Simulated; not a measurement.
The mean radii <r> (bohr) of the occupied orbitals of an atom or ion are listed with their occupations. All-electron calculation, scalar-relativistic Kohn-Sham, PBE, spin-polarised, spherical densities, finite nucleus; Fermi nuclear charge, rms radius of each element as measured or else 0.836 A^(1/3) + 0.57 fm. Program: a radial shooting solver on a logarithmic mesh with Libxc functionals.

| orbital | occ. | <r> |
|---|---|---|
| 1s | 2 | 0.01480 |
| 2s | 2 | 0.06222 |
| 2p | 6 | 0.05719 |
| 3s | 2 | 0.1605 |
| 3p | 6 | 0.1635 |
| 3d | 10 | 0.1484 |
| 4s | 2 | 0.3502 |
| 4p | 6 | 0.3751 |
| 4d | 10 | 0.3914 |
| 4f | 14 | 0.3971 |
| 5s | 2 | 0.7500 |
| 5p | 6 | 0.8475 |
| 5d | 10 | 1.034 |
| 6s | 2 | 1.761 |
| 6p | 6 | 2.236 |

Name the element and its charge. Open shells, if any, are filled with parallel spins first.

Answer. Z = 87, francium, charge +1: Fr+ in [Rn]. The 1s radius gives Z: for a bare nucleus <r> = (2 gamma + 1)/(2Z) with gamma = sqrt(1 - (Z/c)^2), 0.01463 bohr for Z = 87, and screening makes it slightly larger (0.01480 here). The occupations add up to 86, and the charge is Z minus that.

Timing: the run behind this took 0.39 s (wall time) on one thread of Arm Neoverse N1. The host was shared with other jobs, which can slow a run.
